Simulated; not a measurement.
A made-up structure of C₂H₄BCl, closed shell:

```csv
atom,x (Å),y (Å),z (Å)
C1,0.5988,0.8402,0.2437
C2,-0.0466,-0.5162,0.2442
B3,-0.9942,-1.0310,-0.6174
Cl4,-2.1489,-1.6909,-1.6483
H5,0.2328,1.4669,-0.5709
H6,0.4041,1.3714,1.1805
H7,1.6850,0.7616,0.1360
H8,-0.7697,-1.2106,0.4961
```

It is relaxed with PBE-D4/def2-SVP and then PBE0-D4/def2-TZVP. Atoms count as bonded within 1.22 times the sum of their covalent radii (H–H: 0.88 Å). The end point is not checked to be a true minimum.

(1) Does its bonding change? (Judge from chemistry; the calculation decides.)

Answers

(1) Computed: Yes. Formed: none; broken: B3–H8.

Where it ends: The first stage lowers the energy by 2.64 eV in 12 steps. It ends as C₂H₄BCl ([CH3][CH][B][Cl]):
```json
{"atom": "C1", "x (Å)": "0.5043", "y (Å)": "0.8015", "z (Å)": "0.2118"}
{"atom": "C2", "x (Å)": "-0.2673", "y (Å)": "-0.4874", "z (Å)": "0.2032"}
{"atom": "B3", "x (Å)": "-1.1117", "y (Å)": "-0.9913", "z (Å)": "-0.7656"}
{"atom": "Cl4", "x (Å)": "-2.1469", "y (Å)": "-1.6359", "z (Å)": "-1.9251"}
{"atom": "H5", "x (Å)": "0.3398", "y (Å)": "1.3830", "z (Å)": "-0.6965"}
{"atom": "H6", "x (Å)": "0.2167", "y (Å)": "1.4292", "z (Å)": "1.0608"}
{"atom": "H7", "x (Å)": "1.5800", "y (Å)": "0.6180", "z (Å)": "0.2945"}
{"atom": "H8", "x (Å)": "-0.1536", "y (Å)": "-1.1256", "z (Å)": "1.0810"}
```

Labels in which every atom is bracketed show which atoms are joined, not bond orders.

For scale, one of the runs: PBE0-D4/def2-TZVP relaxation, 154 basis functions, launched by `dft run in.yaml --threads 2 --pin off --events-out ev --progress --plain --max-ram 4352MiB`. The run took about 25 s on 2 CPU threads of an Arm Neoverse V1 (shared host).
